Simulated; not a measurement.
A set of 12 reactions (carbene extrusion), with CCSD(T)/CBS values in kJ/mol:

| reaction | ΔE |
| --- | --- |
| `C[Si](C)(C)[CH2][Ga]([Cl])[Cl]` → `C[Si](C)(C)[Ga]([Cl])[Cl]` + `[CH2]` (triplet) | 468.6 |
| `FCC(F)(F)OC(F)C(F)F` → `F[C]F` + `FCOC(F)C(F)F` | 259.2 |
| `[CH3][AlH][O][GaH2]` → `[AlH2][O][GaH2]` + `[CH2]` (triplet) | 481.0 |
| `C[SiH](O)[AlH][OH]` → `[CH2]` (triplet) + `[OH][AlH][SiH2]O` | 480.7 |
| `C=C=C(C)O` → `[CH2]` (triplet) + `C=C=CO` | 456.7 |
| `BC[SiH2]SC` → `[CH2]` (triplet) + `BC[SiH2]S` | 424.6 |
| `BC[O][GaH2]` → `B[O][GaH2]` + `[CH2]` (triplet) | 241.9 |
| `C=C1[SiH2]C1C` → `C=C1C[SiH2]1` + `[CH2]` (triplet) | 436.4 |
| `N[SiH2]C(F)S` → `[CH]F` + `N[SiH2]S` | 286.5 |
| `C[SiH](F)S[SiH3]` → `[CH2]` (triplet) + `F[SiH2]S[SiH3]` | 488.6 |
| `N=[CH][GaH][CH2]N` → `[CH2]` (triplet) + `N=[CH][GaH][NH2]` | 305.3 |
| `[AlH2][NH][SiH2]CCl` → `[CH2]` (triplet) + `[AlH2][NH][SiH2]Cl` | 308.1 |

Isolated molecules relaxed with PBE0-D4/def2-TZVP; ΔE leaves out vibrations. CBS: MP2 limit from def2 TZ/QZ plus the TZ coupled-cluster correction, frozen cores. This one scheme is used for every species. DFT in def2-TZVPP. B3LYP here is the variant with VWN-RPA as its local correlation; programs differ in this. Triplets are unrestricted, without spin–orbit coupling. For Ga outer-core shells are correlated without core-valence functions, which leaves a few kJ/mol of doubt a bond. Scalar relativity is left out up to krypton. Each species was taken in one conformer, which may not be the lowest. Close contacts that the SMILES don't draw, and that count in the energies: S···B 2.10 Å in `BC[SiH2]SC`; Cl···Al 2.61 Å in `[AlH2][NH][SiH2]CCl`.

Give the mean, mean absolute and largest difference (level minus CCSD(T)/CBS, kJ/mol) for: PBE-D4, r2SCAN-D4, PBE0-D4, B2PLYP, PBE, r2SCAN, B3LYP, HF/def2-TZVPP, MP2/def2-TZVPP, CCSD/def2-TZVPP, CCSD(T)/def2-TZVPP, HF/def2-QZVPP, SCS-MP2/def2-QZVPP, CCSD/CBS(def2). (An estimate is asked.)

The program gave:
| level | mean | mean absolute | largest |
| --- | --- | --- | --- |
| PBE-D4 | 10.4 | 12.3 | 26.8 |
| r2SCAN-D4 | -14.0 | 20.5 | -29.7 |
| PBE0-D4 | 3.4 | 7.5 | 25.7 |
| B2PLYP | -11.6 | 11.6 | -19.7 |
| PBE | 2.1 | 7.9 | -23.3 |
| r2SCAN | -16.2 | 21.9 | -33.2 |
| B3LYP | -20.3 | 20.3 | -37.7 |
| HF/def2-TZVPP | -140.4 | 140.4 | -202.4 |
| MP2/def2-TZVPP | 4.1 | 6.2 | 19.0 |
| CCSD/def2-TZVPP | -22.3 | 22.3 | -34.2 |
| CCSD(T)/def2-TZVPP | -11.1 | 11.1 | -14.0 |
| HF/def2-QZVPP | -140.6 | 140.6 | -202.6 |
| SCS-MP2/def2-QZVPP | 6.9 | 6.9 | 11.6 |
| CCSD/CBS(def2) | -11.3 | 11.3 | -20.2 |

The largest T1 diagnostic in the set is 0.018, for `[CH]F` (customary mark 0.02).

CCSD(T)/CBS is a level of theory with its own doubt, and the functionals carry their triple-zeta basis error, so these figures describe this set and don't rank the functionals.

Wall-clock times of runs on species here (3 to 19 atoms): PBE-D4/def2-TZVPP single point (27 runs), 0.5 to 4.9 s each on 2 to 4 threads, plus one NVIDIA H100 GPU for 4 of the runs; r2SCAN-D4/def2-TZVPP single point (27 runs), 0.91 to 7.5 s each on 2 to 4 threads, plus one NVIDIA H100 GPU for 4 of the runs; PBE0-D4/def2-TZVP relaxation (27 runs), 2.4 s to 2.4 min each on 2 to 4 threads, plus one NVIDIA H100 GPU for 5 of the runs; PBE0-D4/def2-TZVP vibrational analysis (25 runs), 1.9 s to 8.5 min each on 2 to 4 threads, plus one NVIDIA H100 GPU for 3 of the runs. They ran on various AMD EPYC, Arm Neoverse and Intel Xeon processors (where recorded). Some hosts and some GPUs were shared, and the program was a development build.
